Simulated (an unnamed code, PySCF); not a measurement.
B(F)(Me)2(NH3) (C₂H₉BFN), SMILES CB(C)F.N (of its parts, which are bonded in the computed structure), neutral, multiplicity 1. Atoms are numbered in the order given.

```xyz
14

B     -0.0042     0.1017     0.1499
F      1.2791     0.5338     0.5495
C     -0.6665    -0.9450     1.1795
H     -1.6077    -1.3926     0.8113
H     -0.9150    -0.4267     2.1214
H      0.0167    -1.7725     1.4483
C     -0.9393     1.3036    -0.3750
H     -1.2042     1.9597     0.4718
H     -1.8935     0.9617    -0.8159
H     -0.4345     1.9448    -1.1219
N      0.3945    -0.8060    -1.2332
H     -0.4287    -1.2144    -1.6800
H      1.0338    -1.5616    -0.9743
H      0.8697    -0.2055    -1.9115
```

Coordinates come from a B3LYP-D3(BJ)/def2-SVP optimisation. The structure was generated by enumeration; whether it is a known compound was not checked.

Two levels are set side by side: PBE-D3(BJ)/def2-SVP (unnamed code) and B3LYP-D3(BJ)/def2-SVP (unnamed code). Each level has its own optimised geometry; the coordinates shown are those of the second. Frequencies come from the Hessian of PySCF at each geometry. Differences are taken from unrounded values.

| quantity | B3LYP-D3(BJ) |
|---|---|
| mean bond length (Å) | 1.233 |
| bond B1–F2 (Å) | 1.412 |
| bond B1–C3 (Å) | 1.611 |
| bond B1–C7 (Å) | 1.611 |
| bond B1–N11 (Å) | 1.702 |
| bond C3–H4 (Å) | 1.105 |
| bond C3–H5 (Å) | 1.103 |
| bond C3–H6 (Å) | 1.106 |
| bond C7–H8 (Å) | 1.103 |
| bond C7–H9 (Å) | 1.105 |
| bond C7–H10 (Å) | 1.106 |
| bond N11–H12 (Å) | 1.022 |
| bond N11–H13 (Å) | 1.023 |
| bond N11–H14 (Å) | 1.023 |
| highest harmonic wavenumber (cm⁻¹) | 3579 |
| mean harmonic wavenumber (cm⁻¹) | 1456 |
| zero-point energy (kcal/mol) | 74.93 |

### Question
What does PBE-D3(BJ) give, and how far is it from B3LYP-D3(BJ)? (Estimate from the structure and the level; the computed values follow.)

### Answer

```json
[
 {"quantity": "mean bond length (Å)", "PBE-D3(BJ)": "1.239", "PBE-D3(BJ) minus B3LYP-D3(BJ)": "0.006"},
 {"quantity": "bond B1–F2 (Å)", "PBE-D3(BJ)": "1.421", "PBE-D3(BJ) minus B3LYP-D3(BJ)": "0.009"},
 {"quantity": "bond B1–C3 (Å)", "PBE-D3(BJ)": "1.616", "PBE-D3(BJ) minus B3LYP-D3(BJ)": "0.005"},
 {"quantity": "bond B1–C7 (Å)", "PBE-D3(BJ)": "1.616", "PBE-D3(BJ) minus B3LYP-D3(BJ)": "0.005"},
 {"quantity": "bond B1–N11 (Å)", "PBE-D3(BJ)": "1.695", "PBE-D3(BJ) minus B3LYP-D3(BJ)": "-0.006"},
 {"quantity": "bond C3–H4 (Å)", "PBE-D3(BJ)": "1.112", "PBE-D3(BJ) minus B3LYP-D3(BJ)": "0.007"},
 {"quantity": "bond C3–H5 (Å)", "PBE-D3(BJ)": "1.111", "PBE-D3(BJ) minus B3LYP-D3(BJ)": "0.007"},
 {"quantity": "bond C3–H6 (Å)", "PBE-D3(BJ)": "1.113", "PBE-D3(BJ) minus B3LYP-D3(BJ)": "0.007"},
 {"quantity": "bond C7–H8 (Å)", "PBE-D3(BJ)": "1.111", "PBE-D3(BJ) minus B3LYP-D3(BJ)": "0.007"},
 {"quantity": "bond C7–H9 (Å)", "PBE-D3(BJ)": "1.112", "PBE-D3(BJ) minus B3LYP-D3(BJ)": "0.007"},
 {"quantity": "bond C7–H10 (Å)", "PBE-D3(BJ)": "1.113", "PBE-D3(BJ) minus B3LYP-D3(BJ)": "0.007"},
 {"quantity": "bond N11–H12 (Å)", "PBE-D3(BJ)": "1.029", "PBE-D3(BJ) minus B3LYP-D3(BJ)": "0.007"},
 {"quantity": "bond N11–H13 (Å)", "PBE-D3(BJ)": "1.031", "PBE-D3(BJ) minus B3LYP-D3(BJ)": "0.007"},
 {"quantity": "bond N11–H14 (Å)", "PBE-D3(BJ)": "1.031", "PBE-D3(BJ) minus B3LYP-D3(BJ)": "0.007"},
 {"quantity": "highest harmonic wavenumber (cm⁻¹)", "PBE-D3(BJ)": "3504", "PBE-D3(BJ) minus B3LYP-D3(BJ)": "-75"},
 {"quantity": "mean harmonic wavenumber (cm⁻¹)", "PBE-D3(BJ)": "1421", "PBE-D3(BJ) minus B3LYP-D3(BJ)": "-35"},
 {"quantity": "zero-point energy (kcal/mol)", "PBE-D3(BJ)": "73.12", "PBE-D3(BJ) minus B3LYP-D3(BJ)": "-1.81"}
]
```

GGA bonds tend to be longer and softer than those of functionals with exact exchange. Differences between two approximate levels are no errors against the true value.
